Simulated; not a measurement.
Task: The mean radii <r> (bohr) of the occupied orbitals of an atom or ion are listed with their occupations. Calculated with a radial shooting solver on a logarithmic mesh with Libxc functionals: scalar-relativistic Kohn-Sham, r2SCAN, spin-polarised, spherical densities, finite nucleus; meta-GGA in the generalised Kohn-Sham scheme; Fermi nuclear charge, rms radius of each element as measured or else 0.836 A^(1/3) + 0.57 fm.

| orbital | occ. | <r> |
|---|---|---|
| 1s | 2 | 0.01344 |
| 2s | 2 | 0.05636 |
| 2p | 6 | 0.05266 |
| 3s | 2 | 0.1452 |
| 3p | 6 | 0.1495 |
| 3d | 10 | 0.1361 |
| 4s | 2 | 0.3117 |
| 4p | 6 | 0.3340 |
| 4d | 10 | 0.3431 |
| 4f | 14 | 0.3314 |

Name the element and its charge. Open shells, if any, are filled with parallel spins first.

Result: Z = 93, neptunium, charge +33: Np33+ in [Kr] 4d10 4f14. The 1s radius gives Z: for a bare nucleus <r> = (2 gamma + 1)/(2Z) with gamma = sqrt(1 - (Z/c)^2), 0.01327 bohr for Z = 93, and screening makes it slightly larger (0.01344 here). The occupations add up to 60, and the charge is Z minus that.

Timing: the calculation behind this needed 0.21 s of wall time on one thread (processor not recorded).
